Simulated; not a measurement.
Correlation energies from several functionals, in hartree. Species: Ge3+ [Ar] 3d10 4s1; Li [He] 2s1; Po22+ [Kr] 4d10 4f14 5s2; Mg [Ne] 3s2. All-electron calculation, non-relativistic Kohn-Sham, LDA (Slater exchange, Perdew-Wang correlation), spin-polarised, spherical densities, point nucleus. Program: a radial shooting solver on a logarithmic mesh with Libxc functionals. Every spin shell is full or empty, so the densities are truly spherical. Functionals are evaluated on that one density, not self-consistently.

functional     Ge3+         Li    Po22+        Mg
PW92        -2.7111   -0.15016  -7.2590  -0.88730
VWN5        -2.7242   -0.15083  -7.2868  -0.89142
PZ          -2.7066   -0.14953  -7.2739  -0.88472
Wigner      -1.5366   -0.10415  -3.4277  -0.60485
Chachiyo    -2.6718   -0.14699  -7.1984  -0.87014
PBEsol      -1.6309  -0.064210  -4.5601  -0.48288
LYP         -1.4365  -0.053743  -3.5721  -0.46093
P86         -1.6155  -0.052176  -4.6478  -0.46250
AM05        -2.5027   -0.13110  -6.8470  -0.79765
OP (B88)    -1.3925  -0.061758  -3.5323  -0.44371
TPSS        -1.4268  -0.048941  -4.0661  -0.41280
revTPSS     -1.4463  -0.052013  -4.0894  -0.42624
SCAN        -1.4313  -0.045990  -4.0855  -0.41097
r2SCAN      -1.4404  -0.046033  -4.0885  -0.41411
B95         -1.7249  -0.053623  -5.2826  -0.46849

Timing: 4 timed runs behind this took 0.08 to 0.24 s of wall time each, on one thread (processor not recorded).
